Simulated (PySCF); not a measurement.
Q: Write Cartesian coordinates for 4-(methylthio)benzonitrile (`CSC1=CC=C(C#N)C=C1`) as optimised with PBE0-D3(BJ)/def2-SVP.

A: 
```xyz
17
C8H7NS angstrom
C      3.0986    0.3139   -0.2008
S      2.1550   -1.1615    0.2037
C      0.5094   -0.5702    0.3328
C      0.1257    0.7653    0.1489
C     -1.2081    1.1342    0.2727
C     -2.1872    0.1811    0.5822
C     -3.5587    0.5654    0.7080
N     -4.6710    0.8786    0.8098
C     -1.8033   -1.1581    0.7673
C     -0.4747   -1.5256    0.6439
H      3.0398    1.0678    0.5976
H      4.1408   -0.0210   -0.2919
H      2.7838    0.7492   -1.1604
H      0.8634    1.5305   -0.0927
H     -1.4990    2.1762    0.1279
H     -2.5589   -1.9077    1.0088
H     -0.1856   -2.5693    0.7892
```

Orientation and origin are arbitrary. Atoms count from 1 in this order. The 2 C–S bonds span 1.753 Å (S2–C3, drawn single) to 1.797 Å (C1–S2, drawn single), a spread of 0.044 Å. The 7 C–C bonds span 1.384 Å (C9–C10, aromatic) to 1.430 Å (C6–C7, drawn single), a spread of 0.046 Å. The 6-membered ring C3–C4–C5–C6–C9–C10 has internal angles of 119.0° to 120.7°; it is planar, 0.00 Å rms from its mean plane, widest ring torsion 0°. Of the pairs four or more bonds apart, C1···H14 is among the closest relative to their van der Waals radii: 2.55 Å, 88 % of the sum of Bondi's values.

Bonds between heavy atoms (Å): C1–S2 1.797, S2–C3 1.753, C3–C4 1.402, C4–C5 1.389, C5–C6 1.401, C6–C7 1.430, C7≡N8 1.160, C6–C9 1.405, C9–C10 1.384, C3–C10 1.406.

Method used: PBE0-D3(BJ)/def2-SVP geometry optimisation, gas phase in PySCF.

Point group: Cs (every atom within 0.08 Å of its image). Not checked by PBE0-D3(BJ)/def2-SVP frequencies. One conformer, not necessarily the lowest (C1–S2–C3–C4 0°).

Timing: the PBE0-D3(BJ)/def2-SVP geometry optimisation behind this (17 atoms in its input) took 2.2 min on one thread of Arm Neoverse V1, with a peak memory of 0.82 GiB. The host was shared with other jobs.
